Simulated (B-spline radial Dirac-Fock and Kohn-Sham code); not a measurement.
**Ionisation of each subshell: Ra⁺**

System: radium as Ra⁺, [Rn] 7p1 (not the ground configuration); nuclear rms radius 5.7211 fm (A = 226).

Calculated with a radial B-spline solver, using multi-electron Dirac-Fock with separately optimised hole states, Breit and Lamb-shift corrections added in first order. The model has no electron correlation. Energies are counted from the vacuum level.

All terms are in eV, carry their sign (relaxation lowers the binding energy) and add up to the binding energy; ⟨r⟩ is the mean radius of the orbital in the initial state.

```
  subshell  −ε (Koopmans)  relaxation    Breit      QED  binding energy  ⟨r⟩ (bohr)
    K (1s)       104654.7     -100.67  -411.19  -218.72        103924.1       0.015
   L1 (2s)        19398.8      -60.20   -49.72   -35.14         19253.8       0.060
L2 (2p1/2)        18649.1      -65.73   -82.30    -2.01         18499.1       0.049
L3 (2p3/2)        15569.9      -60.44   -45.42    -4.33         15459.7       0.059
   M1 (3s)         4896.1      -33.73    -9.53    -8.25          4844.6       0.157
M2 (3p1/2)         4557.4      -35.22   -16.25    -0.70          4505.2       0.148
M3 (3p3/2)         3848.6      -32.31    -8.28    -1.13          3806.9       0.165
M4 (3d3/2)         3307.9      -35.85    -7.07     0.61          3265.6       0.143
M5 (3d5/2)         3162.1      -34.88    -4.58     0.24          3122.9       0.148
   N1 (4s)         1249.8      -15.07    -2.03    -2.13          1230.5       0.343
N2 (4p1/2)         1098.3      -15.16    -3.61    -0.12          1079.4       0.343
N3 (4p3/2)          915.5      -13.61    -1.53    -0.24           900.2       0.377
N4 (4d3/2)          671.2      -13.78    -1.03     0.19           656.6       0.377
N5 (4d5/2)          636.9      -13.31    -0.45     0.10           623.3       0.387
N6 (4f5/2)          315.7      -13.84     0.16     0.16           302.2       0.384
N7 (4f7/2)          307.3      -13.59     0.41     0.13           294.2       0.390
   O1 (5s)          278.8       -5.53    -0.35    -0.47           272.5       0.737
O2 (5p1/2)          220.1       -5.28    -0.64     0.00           214.2       0.773
O3 (5p3/2)          180.1       -4.64    -0.19    -0.02           175.3       0.850
O4 (5d3/2)          91.51       -3.99    -0.04     0.06           87.54       0.979
O5 (5d5/2)          85.66       -3.81     0.06     0.04           81.95       1.009
   P1 (6s)          50.77       -1.29    -0.04    -0.08           49.35       1.706
P2 (6p1/2)          33.11       -1.19    -0.08     0.01           31.85       1.910
P3 (6p3/2)          26.70       -0.97    -0.01     0.00           25.73       2.138
 Q2,3 (7p)           6.73        0.00     0.00     0.00            6.72       6.054
```

For the deepest level, K (1s), the Breit terms make up -0.396 % of the binding energy, QED -0.210 % and orbital relaxation -0.097 %.

Spin-orbit splittings: 2p 3039.4 eV, 3p 698.4 eV, 3d 142.7 eV, 4p 179.3 eV, 4d 33.28 eV, 4f 7.95 eV, 5p 38.95 eV, 5d 5.59 eV.
